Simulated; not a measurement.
`O=C=[N][Ge]([Cl])([Cl])[Cl]`. Charge 0, multiplicity 1.

```xyz
7

O     0.610   -2.344    1.738
C     0.113   -1.586    1.017
N    -0.476   -0.851    0.262
Ge   -0.148    0.736   -0.522
Cl    1.461    0.549   -1.888
Cl    0.339    2.187    0.943
Cl   -1.898    1.308   -1.549
```

Q: What are the harmonic wavenumbers in cm⁻¹ at PBE0-D4/def2-TZVP (finite differences of forces, unscaled)? (Best estimate.)

A: The calculation gave: 6i, 61, 134, 136, 169, 211, 217, 410, 462, 470, 540, 637, 690, 1457, 2373.

Wall-clock times of runs on this molecule (7 atoms): PBE0-D4/def2-TZVP relaxation, 52 s; PBE0-D4/def2-TZVP vibrational analysis, 4.3 min. They ran on 4 threads of Arm Neoverse V2. The hosts were shared, and the program was a development build.
